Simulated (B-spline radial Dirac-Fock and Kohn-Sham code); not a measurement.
# Scattering functions of At⁸⁴⁺

System: the At⁸⁴⁺ ion, configuration 1s1.

These are calculated numbers from a radial finite-basis atomic code; the model is Dirac-Fock densities. f₀ is the Fourier transform of the spherical electron density, S the Waller-Hartree incoherent function, and s = sin θ/λ. The electron scattering factor follows from the Mott-Bethe formula f_e = 0.023934 Å⁻¹·(Z − f₀)/s².

```csv
s (Å⁻¹),f₀,S,f_e (Å)
0,1.000,0.000,–
0.07,1.000,0.000,410.297
0.09,1.000,0.000,248.205
0.11,1.000,0.000,166.153
0.14,1.000,0.000,102.574
0.17,1.000,0.000,69.566
0.22,1.000,0.000,41.538
0.27,1.000,0.000,27.578
0.34,1.000,0.001,17.392
0.42,1.000,0.001,11.397
0.52,0.999,0.001,7.435
0.65,0.999,0.002,4.759
0.81,0.998,0.003,3.064
1.01,0.998,0.005,1.971
1.25,0.996,0.007,1.287
1.56,0.994,0.011,0.826
1.94,0.991,0.017,0.534
2.42,0.986,0.027,0.343
3.01,0.979,0.041,0.222
3.74,0.968,0.063,0.144
4.66,0.951,0.095,0.093
5.8,0.926,0.142,0.060
7.22,0.889,0.209,0.039
```

f₀ starts at the number of electrons, 1. The sum of ⟨r²⟩ over the electrons is 0.0003178 bohr². For an ion f_e diverges as s goes to zero, because of the net charge.
